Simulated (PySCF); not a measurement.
C7H9F.
Geometry (PBE0-D3(BJ)/def2-SVP, Å), atoms numbered from 1 in this order:
```xyz
17
C7H9F angstrom
C      2.649    0.403   -0.265
C      1.742   -0.822   -0.345
C      0.300   -0.504   -0.117
C     -0.476   -0.895    0.920
C     -1.854   -0.330    0.764
C     -1.733    0.432   -0.511
F     -2.766    1.088   -1.016
C     -0.495    0.340   -1.026
H      2.367    1.163   -1.011
H      3.699    0.132   -0.446
H      2.583    0.875    0.727
H      1.853   -1.292   -1.338
H      2.063   -1.576    0.392
H     -0.164   -1.527    1.753
H     -2.147    0.330    1.601
H     -2.635   -1.108    0.693
H     -0.145    0.799   -1.951
```

Method used: TDDFT CAM-B3LYP/def2-SVPD, vertical, gas phase, core orbitals frozen in the response (PySCF 2.14.0, density-fitted response routines).

Ground-to-excited transition dipoles (e·a0, same axes as the geometry; the sign carries no meaning), for the states with f of 0.002 or more among the lowest 6:

```tsv
state	E (eV)	μx	μy	μz
S1	5.038	-0.305	0.428	-0.472
S2	6.037	-0.113	-0.018	0.020
S3	6.567	0.208	0.203	-0.004
S4	6.787	-0.135	-0.092	-0.257
S5	6.927	-0.303	0.199	0.056
S6	7.229	0.243	0.058	-0.106
```

(1) Work out the oscillator strengths.

(2) Which bond between heavy atoms lies closest to the direction of the S1 transition dipole?

(3) What angle do the transition dipoles of S4 and S5 make?

(4) What peak molar absorption coefficient would the strongest computed level give as a lone Gaussian band 0.5 eV wide at half height?

Answers

(1) f = (2/3) ΔE |μ|² with ΔE in hartree (27.2114 eV).

```csv
state,|μ|² (au),|μ| (D),f
S1,0.499,1.80,0.062
S2,0.014,0.30,0.002
S3,0.085,0.74,0.014
S4,0.093,0.77,0.015
S5,0.135,0.93,0.023
S6,0.074,0.69,0.013
```

(2) C3–C8, at 7° from it; next C6–F7 at 27°.

(3) |cos θ| = |μa·μb| / (|μa| |μb|) = 0.07, so θ ≈ 86° (taken between 0 and 90°, since the signs are arbitrary).

(4) ε(max) = 2.175×10⁸ f / FWHM, with the width in cm⁻¹. S1: 2.175×10⁸ × 0.0616 / 4033 ≈ 3300 L mol⁻¹ cm⁻¹.

One conformer stands for the species.

Run time: the TDDFT CAM-B3LYP/def2-SVPD run behind this (17 atoms in its input) took 58 s of wall time on one thread of Arm Neoverse V2, with a peak memory of 1.2 GiB. The host was shared with other jobs.
